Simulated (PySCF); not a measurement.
boron oxyfluoride (BFO), singlet, geometry from GFN2-xTB.

The PySCF input:
```python
from pyscf import gto, scf, dft
import numpy

mol = gto.Mole()
mol.atom = '''
    F    -0.000000   -0.000000   -1.189254
    B     0.000000    0.000000    0.092502
    O     0.000000    0.000000    1.280097
'''
mol.basis = 'd-aug-cc-pvtz'
mol.charge = 0
mol.spin = 0
mol.verbose = 4
mol.build()
print('smallest overlap eigenvalue', numpy.linalg.eigvalsh(mol.intor('int1e_ovlp'))[0])

mf = dft.RKS(mol)
mf.xc = 'b3lyp'
mf = mf.density_fit(auxbasis='def2-universal-jkfit')
mf.kernel()
mf.analyze()
```

**Question.** Predict the HOMO-LUMO gap from DF-B3LYP/d-aug-cc-pVTZ (PySCF).

**Answer.** 9.03 eV

**Question.** What total energy does DF-B3LYP/d-aug-cc-pVTZ give?

**Answer.** -200.0899 Eh

**Question.** What dipole moment does DF-B3LYP/d-aug-cc-pVTZ give?

**Answer.** 2.09 D

**Question.** What is the computed HOMO energy (DF-B3LYP/d-aug-cc-pVTZ)?

**Answer.** -10.17 eV

**Question.** Estimate the number of basis functions that DF-B3LYP/d-aug-cc-pVTZ returns for this input.

**Answer.** 186

**Question.** Estimate the nuclear repulsion energy that DF-B3LYP/d-aug-cc-pVTZ returns for this input.

**Answer.** 51.8314 Eh
